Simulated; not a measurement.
Reaction (formal exchange of groups at the Si–Cl bond): `F[Si](F)(Cl)I` + `IC1C=C1` → `F[Si](F)(I)I` + `ClC1C=C1`

Computed with an electronic-structure code on PBE0-D4/def2-TZVP structures; ΔE is electronic, products minus reactants. CBS: MP2 limit from def2 TZ/QZ plus the TZ coupled-cluster correction, frozen cores. Functionals use def2-TZVPP. HSE06 is defined as in plane-wave codes. def2 core potentials past Kr. For I outer-core shells are correlated without core-valence functions, which leaves a few kJ/mol of doubt a bond.

```csv
level,ΔE (eV)
revPBE-D4,0.28
BLYP-D4,0.33
HSE06-D4,0.27
PBE-QIDH,0.31
HF/def2-SVP,0.38
SCS-MP2/def2-TZVPP,0.37
HF/def2-QZVPP,0.34
MP2/def2-QZVPP,0.35
```

Problem. What does CCSD(T)/CBS give? (Estimate.)

Solution. Computed: +0.33 eV. The listed levels differ from it by -0.05, 0.00, -0.06, -0.02, 0.05, 0.04, 0.01, 0.02 eV.

Largest T1 diagnostic among the species: 0.010.

At CCSD(T), def2-SVP lies +0.04 eV from the extrapolated value and def2-TZVPP +0.04 eV. Leaving LDA and LC-ωPBE aside and taking each functional with its dispersion term where it has one, the values, not all of them listed here, spread over 0.10 eV, from PBE-D4 to B97M-V.

CCSD(T)/CBS has its own doubt, a few kJ/mol and more with outer-core shells, so smaller differences from it don't rank the levels.

Wall-clock times of runs on species here (5 to 7 atoms): BLYP-D4/def2-TZVPP single point (4 runs), 1.7 to 2.2 s each; PBE0-D4/def2-TZVP vibrational analysis (4 runs), 76 s to 3 min each. They ran on 2 to 4 threads of Arm Neoverse V1 (where recorded). Some hosts were shared with other jobs. The program was a development build.
